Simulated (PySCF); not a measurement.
Two species compared at the same levels of theory.

First species: C₃H₈SSi.
InChI=1S/C3H8SSi/c5-4-3-1-2-3/h3H,1-2H2,5H3

Second species: calcium monoxide, CaO.
SMILES: `[Ca]=[O]`

Levels: CAM-B3LYP/def2-SVPD for dipole moment, HOMO energy, LUMO energy, HOMO–LUMO gap, static isotropic polarisability and electronic spatial extent ⟨r²⟩ about the centre of nuclear charge; TDDFT CAM-B3LYP/def2-SVPD for lowest singlet excitation; TDA CAM-B3LYP/def2-SVPD for lowest triplet excitation (Tamm–Dancoff); ΔSCF CAM-B3LYP/def2-SVPD for vertical ionisation energy; PBE0-D3(BJ)/def2-SVP for smallest rotational constant. Geometries: PBE0-D3(BJ)/def2-SVP. Each species is one conformer at its optimised geometry, gas phase, non-relativistic unless stated; the electronic structure was computed with PySCF and density fitting.

The conformers computed, where there is a choice (atom-mapped SMILES and torsion angles):
- `[SiH3:1][S:2][CH:3]1[CH2:4][CH2:5]1`: Si1–S2–C3–C4 142°

| property | column X | column Y |
| --- | --- | --- |
| dipole moment | 9.58 D | 1.60 D |
| HOMO energy | -6.14 eV | -8.24 eV |
| LUMO energy | -1.42 eV | 1.01 eV |
| HOMO–LUMO gap | 4.72 eV | 9.25 eV |
| lowest singlet excitation | 1.94 eV | 5.75 eV |
| lowest triplet excitation (Tamm–Dancoff) | 1.59 eV | 5.35 eV |
| static isotropic polarisability | 42.1 au | 83.2 au |
| vertical ionisation energy | 6.94 eV | 9.03 eV |
| electronic spatial extent ⟨r²⟩ about the centre of nuclear charge | 114 bohr² | 802 bohr² |
| smallest rotational constant | 13.607 GHz | 1.587 GHz |

Q: Which column belongs to which species?

A: Column X is the second species and column Y the first. The first has 13 atoms and 56 electrons, the second 2 and 28.

Q: How does each property change from the first species to the second?

A: dipole moment +7.98 D; HOMO energy +2.10 eV; LUMO energy -2.43 eV; HOMO–LUMO gap -4.53 eV; lowest singlet excitation -3.81 eV; lowest triplet excitation (Tamm–Dancoff) -3.76 eV; static isotropic polarisability -41.1 au; vertical ionisation energy -2.09 eV; electronic spatial extent ⟨r²⟩ about the centre of nuclear charge -688 bohr²; smallest rotational constant +12.020 GHz.

On the first: The polarisability is 12.33 Å³ as a volume (1 au = 0.148185 Å³), or 1.49 au for each of the 56 electrons. The vertical singlet–triplet gap S1 − T1 is 0.40 eV (TDDFT singlet less Tamm–Dancoff triplet; S1: HOMO→LUMO, weight 0.65; T1: HOMO→LUMO, weight 0.52).

On the second: 3 of the 10 computed singlets lie in the visible range (750 to 380 nm, 1.65 to 3.26 eV), with an oscillator strength of 0.049 in sum. In atomic units the dipole is 3.77 e·bohr (1 au = 2.5417 D).

Wall times with 2 to 13 atoms in the input: PBE0-D3(BJ)/def2-SVP geometry optimisation (2 runs), 1.9 to 30 s each; TDDFT CAM-B3LYP/def2-SVPD (2 runs), 5.4 to 54 s each. They ran on one thread of AMD EPYC 7R43 (where recorded). The times give a sense of scale, and aren't a controlled comparison. Some hosts were shared, so the times are rough.
